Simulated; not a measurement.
## 1,1-elimination

Start structure (CH5F2NSi, closed shell), relaxed at PBE0-D4/def2-TZVP:

Si1  (-0.891, 0.508, 0.939)
N2  (0.421, -0.337, 0.316)
C3  (0.785, -0.459, -1.083)
H4  (-1.038, 0.228, 2.375)
F5  (-2.206, 0.116, 0.138)
F6  (-0.801, 2.086, 0.748)
H7  (1.125, -0.658, 0.961)
H8  (-0.067, -0.186, -1.708)
H9  (1.622, 0.191, -1.357)
H10  (1.050, -1.490, -1.331)
(Å)

The step: CH₅F₂NSi ([CH3][NH][SiH]([F])[F]) → CH₅N ([CH3][NH2]) + SiF₂ (still joined by a long Si–N bond); bonds formed: N2–H4; bonds broken: Si1–H4; bonds weakened to dative contacts: Si1–N2. Computed with an electronic-structure code (basis: def2-TZVPP and def2-QZVPP); correlated methods freeze the cores. Extrapolation: Hartree–Fock as exp(−7.88 √X), correlation as X^−2.97. Energies below are by CCSD(T) at an estimated basis limit (MP2 extrapolated from triple and quadruple zeta, plus CCSD(T) − MP2 in triple zeta).

(1) What are the electronic barrier and the energy of the step, from the start structure to the end structure? (Judge from chemistry; the value comes from the calculation.)

T1 diagnostic: at most 0.014. The restricted Hartree–Fock reference is unstable towards an unrestricted one at one or more of these structures.

Results:

(1) The calculation gives: Barrier 3.258 eV; step energy 1.391 eV (uphill); reverse barrier, their difference, 1.868 eV. Barrier and step energy count from the start structure, the reverse barrier from the end structure.

The saddle point: One imaginary mode of 1483i cm⁻¹.
| pair | start (Å) | saddle (Å) | end (Å) |
| --- | --- | --- | --- |
| N2–H4 | 2.59 | 1.41 | 1.02 |
| Si1–N2 | 1.68 | 1.83 | 2.08 |
| Si1–H4 | 1.47 | 1.62 | 2.56 |

Zero-point energy (harmonic, PBE0-D4): ZPE is 1.898 eV at the start and 1.814 eV at the saddle, so the barrier goes from 3.258 to 3.174 eV.

Losses and insertions of silylenes and their heavier kin drive the gas-phase chemistry of silicon and germanium vapour deposition.

Labels in which every atom is bracketed show which atoms are joined, not bond orders.

For scale, one of the runs: CCSD(T)/def2-TZVPP, 236 basis functions (an equivalent command: `dft run in.yaml --threads 4`). Hardware: 4 CPU threads, shared host. Wall time 35 s; peak host memory 5 GiB.
